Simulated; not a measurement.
Consider the formal exchange of groups at the Si–S bond: `S[SiH]1C[SiH2]1` + `BO` → `OB[SiH]1C[SiH2]1` + H₂S.

Gas-phase electronic energies from the program, PBE0-D4/def2-TZVP geometries. CCSD(T)/CBS is the MP2 limit (def2-TZVPP, def2-QZVPP) plus CCSD(T) − MP2 in def2-TZVPP, frozen cores. This one scheme is used for every species. DFT in def2-TZVPP. One conformer a species, not always the lowest.

(1) Is it downhill or uphill in electronic energy at CCSD(T)/CBS, and by how much? (Estimate.)

(2) What do these levels give: r2SCAN-D4, PBE0-D4, B2PLYP, PBE, r2SCAN, PBE0, SCS-MP2/def2-TZVPP, CCSD/def2-TZVPP, HF/def2-QZVPP, MP2/def2-QZVPP, HF/CBS(def2), MP2/CBS(def2)? (Estimate.)

Largest T1 diagnostic among the species: 0.015.

Answers

(1) The calculation gave: Uphill: ΔE = +0.66 eV.

(2) Computed: r2SCAN-D4 0.62, PBE0-D4 0.61, B2PLYP 0.67, PBE 0.55, r2SCAN 0.62, PBE0 0.61, SCS-MP2/def2-TZVPP 0.71, CCSD/def2-TZVPP 0.64, HF/def2-QZVPP 0.78, MP2/def2-QZVPP 0.74, HF/CBS(def2) 0.78, MP2/CBS(def2) 0.76 eV.

In def2-TZVPP, CCSD(T) changes the Hartree–Fock value by −0.15 eV (the triples alone add −0.01 eV) and MP2 changes it by −0.05 eV. From PBE to PBE0 (25 % exact exchange), in def2-TZVPP and without D4, ΔE moves by +0.06 eV.

Wall-clock times of runs on species here (3 to 12 atoms): PBE0-D4/def2-TZVPP single point (4 runs), 0.25 to 4.5 s each; CCSD(T)/def2-TZVPP single point (4 runs), 0.3 s to 4.6 min each. They ran on 2 to 4 threads of AMD EPYC 7B13 or Intel Xeon 6975P-C (where recorded). Some hosts were shared with other jobs. The program was a development build.
